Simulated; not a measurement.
# A geometry optimisation of CH2ClSi2 with B3LYP-D3(BJ)/def2-SVP

The starting geometry of this gas-phase doublet was optimised with GFN2-xTB.

```xyz
6

C    -0.4131    0.8939    0.0038
Cl    1.2690   -1.7131   -0.3271
Si   -1.6482   -0.2254   -0.9422
Si   -0.2856   -0.8471    0.8939
H     0.4158    1.3010   -0.5709
H    -0.8420    1.6794    0.6222
```

Q: Where would you expect an optimisation with B3LYP-D3(BJ)/def2-SVP to take it?

A: A new bond forms, giving a structure with Cl2 bridging Si3 and Si4, given below by its coordinates. Distances that change by over a tenth: Cl2–Si4 (2.16 → 2.40 Å). Contacts that close: Cl2–Si3 (3.33 → 2.40 Å).

The energy falls by 0.55 eV over 10 steps:

| step | E − E(last) (eV) |
| --- | --- |
| 1 | 0.547 |
| 2 | 0.436 |
| 3 | 0.293 |
| 4 | 0.170 |
| 5 | 0.044 |
| 6 | 0.030 |
| 7 | 0.003 |
| 8 | 0.000 |
| 9 | 0.000 |
| 10 | 0.000 |

Final geometry (Å):

```yaml
atoms:
  - { symbol: C, position_ang: [-0.3882, 0.8546, 0.0614] }
  - { symbol: Cl, position_ang: [0.7715, -1.6495, -0.7138] }
  - { symbol: Si, position_ang: [-1.2849, -0.4543, -1.0176] }
  - { symbol: Si, position_ang: [-0.0528, -0.5934, 1.2749] }
  - { symbol: H, position_ang: [0.5108, 1.3022, -0.3944] }
  - { symbol: H, position_ang: [-1.0604, 1.6291, 0.4692] }
```

Frequencies at the end are all real (lowest 177 cm⁻¹). Open shells are spin-unrestricted. Run with an electronic-structure code, 61 s on 1 thread of Arm Neoverse V1 (shared host).
